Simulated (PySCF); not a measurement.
# Peak assignment

Structure with atom numbers: `[SiH3:1][O:2][C@@H:3]1[CH2:4][SiH2:5][CH2:6][CH2:7][O:8]1`; H(Xn) means a hydrogen on atom n. Ha(C4), Ha(Si5), Ha(C6), Ha(C7) are cis to O2 on the ring; Hb(C4), Hb(Si5), Hb(C6), Hb(C7) are trans to O2 on the ring.

[PySCF: geometry from PBE0-D3(BJ)/def2-SVP; σ from GIAO-B97-2/pcSseg-1; one conformer; fast rotation and ring inversion assumed for equivalent nuclei; non-relativistic Hamiltonian; in vacuum]

Chemical shifts δ = σref − σ; 13C (σref 183.69) and 1H (σref 31.38) vs TMS, all at this level.

Question: Assign these signals to the numbered atoms. 13C{1H} NMR (computed): δ 97.1 (CH), 57.5 (CH2), 16.7 (CH2), 9.4 (CH2).

Answer: 
97.1 → C3, sp3 carbon bearing two oxygens: 2 electronegative neighbours deshield it
57.5 → C7, sp3 CH2 bonded to O: pulled downfield by the heteroatom
16.7 → C4, sp3 CH2 bonded to Si
9.4 → C6, sp3 CH2 bonded to Si: an electropositive neighbour leaves it electron-rich and shielded

Question: Assign these signals to the numbered atoms. 1H NMR (300 MHz, computed): δ 5.26 (m, 1H), 4.70 (s, 3H), 4.27 (m, 1H), 4.00 (m, 1H), 3.93 (m, 1H), 3.76 (m, 1H), 1.07 (m, 1H), 1.00 (m, 1H), 0.94 (m, 1H), 0.53 (m, 1H).

Answer: 
5.26 → H(C3), hydrogen on an sp3 carbon bearing two oxygens: its carbon carries O, an electronegative neighbour
4.70 → H(Si1), hydrogen on a silicon bonded to O
4.27 → Ha(Si5), hydrogen on a silicon bonded to 2 C, in a 6-membered ring
4.00 → Ha(C7), hydrogen on an sp3 CH2 bonded to O: its carbon carries O, hence the downfield position
3.93 → Hb(Si5), hydrogen on a silicon bonded to 2 C, in a 6-membered ring
3.76 → Hb(C7), hydrogen on an sp3 CH2 bonded to O: its carbon carries O, an electronegative neighbour
1.07 → Hb(C6), hydrogen on an sp3 CH2 bonded to Si
1.00 → Ha(C4), hydrogen on an sp3 CH2 bonded to Si
0.94 → Hb(C4), hydrogen on an sp3 CH2 bonded to Si
0.53 → Ha(C6), hydrogen on an sp3 CH2 bonded to Si: an electropositive neighbour shields it, as in TMS itself

Ha(C7) and Hb(Si5); Hb(C6) and Ha(C4); Ha(C4) and Hb(C4) lie closer than the usual error of such a calculation, so a measured spectrum could show them in the other order.

Shifts are as computed. Against solution values, carbons near 30 ppm lie about +1 ppm off and those near 130 ppm about +2 ppm. Of 1211 compounds with measured shifts, 218 miss one by over three times the rms of a fit or turn the order of signals round; such compounds aren't used in these exercises. Multiplicities follow the n + 1 count of equivalent neighbours, as no J values were calculated; m marks all less simple cases, F and P coupling included.

Run time: the B97-2/pcSseg-1 NMR shielding run behind this (20 atoms in its input) took 68 s (wall time) on one thread of Arm Neoverse N1, with a peak memory of 0.99 GiB. The host was shared with other jobs.
